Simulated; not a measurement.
Calculated with an electronic-structure code (gas phase, PBE0-D4/def2-TZVP geometries, no zero-point term in ΔE). CCSD(T)/CBS adds triple-zeta CCSD(T) − MP2 to the extrapolated MP2 energy (def2 sets, frozen cores). Functionals use def2-TZVPP. Each species was taken in one conformer, which may not be the lowest. Close contacts that the SMILES don't draw, and that count in the energies: Cl···Al 2.53 Å in `[AlH2][SiH2][SiH2]Cl`.

`BBC[SiH3]` + `[AlH2][SiH2][SiH2]Cl` → `[AlH2][SiH2]BC[SiH3]` + `B[SiH2]Cl`  (redistribution)

```tsv
level	ΔE (kJ/mol)
r2SCAN-D4	55.8
HF/CBS(def2)	32.0
```

Q: What does CCSD(T)/CBS give? (Best estimate.)

A: The calculation gave: +48.6 kJ/mol. The listed levels differ from it by 7.2, -16.6 kJ/mol.

Largest T1 diagnostic among the species: 0.014.

The D4 term adds +4.5 kJ/mol with B3LYP and +2.0 kJ/mol with PBE0; it sums over pairs of atoms, weighted by their polarisabilities, and B3LYP, whose exchange is more repulsive, gets the larger term. In def2-TZVPP, CCSD(T) changes the Hartree–Fock value by +13.9 kJ/mol (the triples alone add +2.4 kJ/mol) and MP2 changes it by +16.7 kJ/mol.

B3LYP here is the variant with VWN-RPA as its local correlation; programs differ in this.

CCSD(T)/CBS has its own doubt, a few kJ/mol and more with outer-core shells, so smaller differences from it don't rank the levels.

Wall times of runs on species here (7 to 15 atoms): PBE0-D4/def2-TZVPP single point (4 runs), 1.6 to 5.5 s each; CCSD(T)/def2-TZVPP single point (4 runs), 15 s to 17 min each. They ran on 2 to 4 threads of Arm Neoverse V1 or Arm Neoverse V2. The hosts were shared with other jobs. The program was a development build.
